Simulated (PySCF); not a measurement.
C$_{6}$H$_{7}$, charge +1, singlet, geometry from GFN2-xTB (a state made from the parent by changing its charge), with bond 12-5 at 2.4 times its length; CASCI(4,6)+NEVPT2/STO-3G (PySCF).

The PySCF input:
```python
from pyscf import gto, scf, mcscf, mrpt
import numpy

mol = gto.M(
    atom='''
C     0.532105   -1.139035    0.280622
C    -0.725240   -1.298757    0.378932
C    -1.341501   -0.044721   -0.330517
C    -0.515958    1.219280   -0.064959
C     0.960373    1.014786   -0.153887
C     1.512174   -0.208121    0.041774
H    -1.367501   -2.069333    0.756534
H    -1.423142   -0.252049   -1.401037
H    -2.346224    0.047630    0.085044
H    -0.824398    1.992855   -0.771278
H    -0.721804    1.604511    0.943569
H     2.484435    3.014279   -0.798492
H     2.555956   -0.432116   -0.102151
''',
    basis='sto-3g',
    charge=1,
    spin=0,
    verbose=4,
)

mf = scf.RHF(mol)
mf.kernel()
mc = mcscf.CASCI(mf, 6, 4)
mc.fix_spin_(ss=0.0)
mc.kernel()
occ = numpy.linalg.eigvalsh(mc.fcisolver.make_rdm1(mc.ci, mc.ncas, mc.nelecas))[::-1]
ss = mc.fcisolver.spin_square(mc.ci, mc.ncas, mc.nelecas)[0]
print('natural occupations', occ.round(4), ' <S^2>', round(ss, 4))
e2 = mrpt.NEVPT(mc).kernel()
print('E(NEVPT2) = %.10f' % (mc.e_tot + e2))
```

Task: What does PySCF print? Leave out banner, timings and long lists.

Result: 
```
PySCF version 2.14.0

[INPUT] verbose = 4
[INPUT] num. atoms = 13
[INPUT] num. electrons = 42
[INPUT] charge = 1
[INPUT] spin (= nelec alpha-beta = 2S) = 0
[INPUT] symmetry False subgroup None
[INPUT] Mole.unit = angstrom
[INPUT] Symbol           X                Y                Z      unit          X                Y                Z       unit  Magmom
[...]
nuclear repulsion = 208.444033100979
number of shells = 25
number of NR pGTOs = 111
number of NR cGTOs = 37
basis = sto-3g
ecp = {}

******** <class 'pyscf.scf.hf.RHF'> ********
method = RHF
initial guess = minao
damping factor = 0
level_shift factor = 0
DIIS = <class 'pyscf.scf.diis.CDIIS'>
diis_start_cycle = 1
diis_space = 8
diis_damp = 0
SCF conv_tol = 1e-09
SCF conv_tol_grad = None
SCF max_cycles = 50
direct_scf = True
direct_scf_tol = 1e-13
Set gradient conv threshold to 3.16228e-05
Initial guess from minao.
init E= -229.72562745229
[...]
cycle= 1 E= -227.687208261867  delta_E= 2.04  |g|= 0.458  |ddm|= 4.69
[...]
cycle= 2 E= -227.764903906003  delta_E= -0.0777  |g|= 0.279  |ddm|= 1.39
[...]
cycle= 3 E= -227.808031813157  delta_E= -0.0431  |g|= 0.112  |ddm|= 0.754
[...]
cycle= 4 E= -227.814130609562  delta_E= -0.0061  |g|= 0.0374  |ddm|= 0.204
[...]
cycle= 5 E= -227.815119345197  delta_E= -0.000989  |g|= 0.0141  |ddm|= 0.0826
[...]
cycle= 6 E= -227.81532159272  delta_E= -0.000202  |g|= 0.00789  |ddm|= 0.0386
[...]
cycle= 7 E= -227.815431917585  delta_E= -0.00011  |g|= 0.00292  |ddm|= 0.0404
[...]
cycle= 8 E= -227.815450211921  delta_E= -1.83e-05  |g|= 0.0017  |ddm|= 0.0152
[...]
cycle= 9 E= -227.815459015178  delta_E= -8.8e-06  |g|= 0.00073  |ddm|= 0.0128
[...]
cycle= 10 E= -227.815461161091  delta_E= -2.15e-06  |g|= 0.000276  |ddm|= 0.00747
[...]
cycle= 11 E= -227.815461406662  delta_E= -2.46e-07  |g|= 0.000109  |ddm|= 0.00254
[...]
cycle= 12 E= -227.815461434099  delta_E= -2.74e-08  |g|= 5.3e-05  |ddm|= 0.000754
[...]
cycle= 13 E= -227.81546143903  delta_E= -4.93e-09  |g|= 2.08e-05  |ddm|= 0.000286
[...]
cycle= 14 E= -227.815461439553  delta_E= -5.23e-10  |g|= 7.11e-06  |ddm|= 0.000102
[...]
Extra cycle  E= -227.815461439604  delta_E= -5.13e-11  |g|= 4.01e-06  |ddm|= 1.85e-05
converged SCF energy = -227.815461439604

******** <class 'pyscf.mcscf.casci.CASCI'> ********
CAS (2e+2e, 6o), ncore = 19, nvir = 12
natorb = False
canonicalization = True
sorting_mo_energy = False
******** <class 'pyscf.fci.addons.SpinPenaltyFCISolver'> ********
max. cycles = 200
conv_tol = 1e-08
davidson only = True
linear dependence = 1e-12
level shift = 0.001
max iter space = 12
nroots = 1
pspace_size = 400
spin = None
Density matrix diagonal elements [1.90710757 1.3477462  0.60663838 0.07268143 0.04641491 0.01941151]
CASCI converged
CASCI E = -227.983634866667  E(CI) = -3.77627990941792  S^2 = 0.0000000
natural occupations [1.9254 1.3458 0.6468 0.0615 0.0129 0.0075]  <S^2> 0.0

******** <class 'pyscf.mrpt.nevpt2.NEVPT'> ********
NEVPT2 (2e+2e, 6o), ncore = 19, nvir = 12
root = 0
Natural occ [1.92539196 1.3458149  0.6468302  0.06150734 0.01291544 0.00754016]
Natural orbital (expansion on meta-Lowdin AOs) in CAS space
               #1        #2        #3        #4        #5
0 C 1s           0.00011  -0.00073   0.00072  -0.00022   0.00019
0 C 2s           0.06919   0.09269  -0.08734  -0.03190   0.15766
0 C 2px          0.12109   0.14567  -0.12663  -0.08593   0.28172
0 C 2py         -0.25824  -0.02136   0.04239   0.15338  -0.63161
0 C 2pz         -0.16703   0.05116  -0.05181  -0.21468  -0.13807
1 C 1s           0.00024   0.00039  -0.00026  -0.00012   0.00088
1 C 2s          -0.00212   0.00243  -0.00621   0.00388  -0.00199
1 C 2px         -0.04063  -0.03749   0.02708   0.02766  -0.09136
1 C 2py         -0.15605   0.05606  -0.05707   0.09632   0.29838
1 C 2pz         -0.41979   0.05806  -0.03661   0.25055   0.47309
2 C 1s          -0.00076  -0.00078   0.00078  -0.00025  -0.00071
2 C 2s           0.04749   0.05720  -0.05642   0.02041   0.05317
2 C 2px          0.08435   0.12924  -0.08778  -0.00079   0.08129
2 C 2py          0.03078   0.06088  -0.05011   0.11930  -0.15267
2 C 2pz          0.12407   0.02075  -0.02409  -0.03047   0.08518
3 C 1s          -0.00029   0.00089  -0.00099   0.00047  -0.00015
3 C 2s           0.01869  -0.04242   0.04614  -0.03284   0.00565
3 C 2px         -0.04792  -0.14201   0.10349   0.00569   0.06979
3 C 2py         -0.06741  -0.03878  -0.00981   0.03946   0.02134
3 C 2pz         -0.11641   0.05196  -0.02765   0.03385  -0.01400
4 C 1s          -0.00045  -0.00020   0.00109   0.00005  -0.00064
4 C 2s           0.06809   0.24495  -0.29549   0.03201  -0.02435
4 C 2px          0.10905   0.35352  -0.32514   0.08161  -0.01173
4 C 2py          0.13035   0.41236  -0.40433   0.24994  -0.22199
4 C 2pz          0.48459  -0.19588   0.19571   0.70532   0.05372
5 C 1s           0.00029   0.00114  -0.00116   0.00025   0.00043
5 C 2s           0.00122  -0.06407   0.05177  -0.03000  -0.02694
5 C 2px          0.05502  -0.02672  -0.00762  -0.06464   0.04963
5 C 2py          0.10632  -0.08598   0.05202  -0.11764   0.11196
5 C 2pz          0.54621  -0.02047   0.02665  -0.44966  -0.02082
6 H 1s          -0.03198   0.00592   0.00365   0.05342  -0.11575
7 H 1s          -0.14248   0.01171  -0.00771   0.04240   0.08796
8 H 1s          -0.00052  -0.08676   0.06056  -0.01693  -0.08173
9 H 1s           0.07054  -0.07478   0.07203   0.08362   0.05215
10 H 1s         -0.15932   0.04501  -0.03144  -0.16279   0.00882
11 H 1s          0.00674   0.68962   0.71939  -0.00793   0.00197
12 H 1s         -0.06723  -0.10955   0.10200   0.05026  -0.10655
               #6
0 C 1s          -0.00017
0 C 2s          -0.06961
0 C 2px         -0.19737
0 C 2py          0.21855
0 C 2pz         -0.66234
1 C 1s          -0.00059
1 C 2s           0.01841
1 C 2px          0.04282
1 C 2py          0.18324
1 C 2pz          0.31881
2 C 1s           0.00144
2 C 2s          -0.09559
2 C 2px         -0.06400
2 C 2py          0.17573
2 C 2pz         -0.06571
3 C 1s           0.00061
3 C 2s          -0.04284
3 C 2px          0.01841
3 C 2py          0.03171
3 C 2pz         -0.03650
4 C 1s           0.00051
4 C 2s          -0.00107
4 C 2px         -0.00421
4 C 2py          0.09142
4 C 2pz         -0.17027
5 C 1s          -0.00031
5 C 2s           0.03645
5 C 2px          0.06916
5 C 2py          0.03185
5 C 2pz          0.45097
6 H 1s           0.12156
7 H 1s           0.07742
8 H 1s           0.04416
9 H 1s          -0.06063
10 H 1s          0.06972
11 H 1s         -0.00285
12 H 1s          0.01633
<CAS-nat-orb|mo-hf>  20     20       0.98773260
<CAS-nat-orb|mo-hf>  21     21       0.98214915
<CAS-nat-orb|mo-hf>  22     22       0.95275699
<CAS-nat-orb|mo-hf>  23     23       0.50178319
<CAS-nat-orb|mo-hf>  23     24       0.73898132
<CAS-nat-orb|mo-hf>  23     25      -0.43892696
<CAS-nat-orb|mo-hf>  24     23      -0.62278146
<CAS-nat-orb|mo-hf>  24     24       0.65828355
<CAS-nat-orb|mo-hf>  25     23       0.53544835
<CAS-nat-orb|mo-hf>  25     25       0.82540128
Sr    (-1)',   E = -0.00352309615208
Si    (+1)',   E = -0.04120200555731
Sijrs (0)  ,   E = -0.14771609108395
Sijr  (+1) ,   E = -0.05968295895062
Srsi  (-1) ,   E = -0.01171029298384
Srs   (-2) ,   E = -0.00052976482895
Sij   (+2) ,   E = -0.02209155031830
Sir   (0)' ,   E = -0.04238555694383
Nevpt2 Energy = -0.328841316818897
E(NEVPT2) = -228.3124761835
```
